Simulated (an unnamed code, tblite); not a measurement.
Removing an electron: Cu(AsH3)Ph (C₆H₈AsCu). The state is a singlet with charge 0. Geometry: r2SCAN-D4/def2-SVP. The unnamed code, gas phase; energy differences of separate SCF runs; the oxidised species was run as a doublet alone.

```
atom    x (Å)    y (Å)    z (Å)
 Cu1  -1.5840  -0.6133  -0.3586
 As2  -3.7048  -1.3411  -0.8254
  H3  -3.9601  -2.4082  -1.8676
  H4  -4.7415  -0.3605  -1.3291
  H5  -4.5638  -1.9524   0.2598
  C6   0.1529   0.0287   0.0319
  C7   1.1482   0.1409  -0.9649
  C8   2.4320   0.6241  -0.6847
  C9   2.7664   1.0143   0.6158
 C10   1.8058   0.9150   1.6271
 C11   0.5253   0.4304   1.3345
 H12   0.9244  -0.1538  -1.9977
 H13   3.1756   0.6971  -1.4862
 H14   3.7690   1.3930   0.8398
 H15   2.0551   1.2175   2.6503
 H16  -0.2003   0.3684   2.1550
```

The xTB rows come from tblite. HOMO above LUMO, or a gap near zero within one spin, warns that the state may not be the lowest or that an electron is smeared out.

(1) Estimate orbital energies and vertical ionisation energies at: GFN1-xTB; GFN2-xTB; LDA (SPW92)/def2-TZVP; PBE-D4/def2-TZVP; PBE0-D4/def2-TZVP.

Results:

(1) 
| level | −HOMO (eV) | vertical IE (eV) | −LUMO (eV) | HOMO–LUMO gap (eV) | remarks |
| --- | --- | --- | --- | --- | --- |
| GFN1-xTB | 10.24 | 12.70 | 7.49 | 2.74 | – |
| GFN2-xTB | 8.92 | 11.58 | 6.08 | 2.84 | – |
| LDA (SPW92)/def2-TZVP | 5.20 | 7.86 | 1.74 | 3.46 | gap within one spin near zero (+1 doublet), restricted SCF unstable in HF (singlet) |
| PBE-D4/def2-TZVP | 4.99 | 7.63 | 1.57 | 3.42 | gap within one spin near zero (+1 doublet), restricted SCF unstable in HF (singlet) |
| PBE0-D4/def2-TZVP | 6.07 | 7.70 | 0.77 | 5.30 | restricted SCF unstable in HF (singlet) |

Relaxing the oxidised species (r2SCAN-D4/def2-SVP) changes its energy by -0.23 eV at PBE-D4/def2-TZVP, so the adiabatic ionisation energy to this nearest minimum is 7.40 eV. On the way Cu1–C7 forms and Cu1–C11 forms. At PBE0-D4/def2-TZVP it is 7.22 eV.    Raw xTB energy differences between charge states are shifted by several eV; the methods need an empirical correction for them.

Run times (inputs of 16 atoms; wall time, on AMD EPYC 7R13): PBE-D4/def2-TZVP single point in the unnamed code (3 runs), 5 to 15 s each on one NVIDIA H100 GPU, with 2 threads; PBE0-D4/def2-TZVP single point in the unnamed code (2 runs), 14 to 26 s each on one NVIDIA H100 GPU, with 2 threads. The times give a sense of scale, and aren't a controlled comparison. The hosts and some GPUs were shared, and the unnamed code was a development build.
